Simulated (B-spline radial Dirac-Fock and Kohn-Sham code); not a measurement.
## Characteristic X-ray lines: Sg³²⁺

System: seaborgium as Sg³²⁺, configuration [Xe] 4f14 5d6 (predicted ground configuration).

Input file task.json (cfg lists n, l and occupation; rrms is the nuclear radius in fm):

```json
{"items": [{
  "Z": 106,
  "q": 32,
  "cfg": [[1, 0, 2], [2, 0, 2], [2, 1, 6], [3, 0, 2], [3, 1, 6], [3, 2, 10], [4, 0, 2], [4, 1, 6], [4, 2, 10], [4, 3, 14], [5, 0, 2], [5, 1, 6], [5, 2, 6]],
  "A": 269,
  "rrms": 5.9666,
  "do": ["binding"]
}]}
```

Run with: `python xray_run.py task.json out`

Calculated with an atomic code on a B-spline grid, using Dirac-Fock energy differences between relaxed states, corrected for Breit and QED terms. A line energy is the difference of two single-hole energies; the list is a selection of electric-dipole transitions between resolved j subshells. No correlation.

| line | energy (eV) | wavelength (Å) |
| --- | --- | --- |
| K-O3 | 164511.1 | 0.075365 |
| K-O2 | 164344.2 | 0.075442 |
| Kβ2' | 163092.2 | 0.076021 |
| Kβ2'' | 162553.1 | 0.076273 |
| Kβ1 | 158386.4 | 0.078280 |
| Kβ3 | 156490.6 | 0.079228 |
| Kα1 | 140818.3 | 0.088045 |
| Kα2 | 132949.4 | 0.093257 |
| Lγ4 | 32594.1 | 0.38039 |
| L1-O2 | 32427.2 | 0.38235 |
| L2-O1 | 31290.4 | 0.39624 |
| Lγ3 | 31175.2 | 0.39770 |
| Lγ2 | 30636.1 | 0.40470 |
| Lγ1 | 30491.5 | 0.40662 |
| Lγ5 | 29378.6 | 0.42202 |
| Lβ3 | 26469.4 | 0.46841 |
| Lβ1 | 26158.5 | 0.47397 |
| Lβ4 | 24573.6 | 0.50454 |
| Lβ7 | 23421.5 | 0.52936 |
| Lη | 23065.8 | 0.53752 |
| Lβ2 | 22715.3 | 0.54582 |
| Lβ15 | 22622.5 | 0.54806 |
| Lβ6 | 21509.6 | 0.57641 |
| Lα1 | 18631.9 | 0.66544 |
| Lα2 | 18289.5 | 0.67790 |
| Lℓ | 15196.8 | 0.81586 |
| M1-O3 | 8496.0 | 1.4593 |
| M1-O2 | 8329.0 | 1.4886 |
| M2-O1 | 7749.2 | 1.6000 |
| M1-N3 | 7077.1 | 1.7519 |
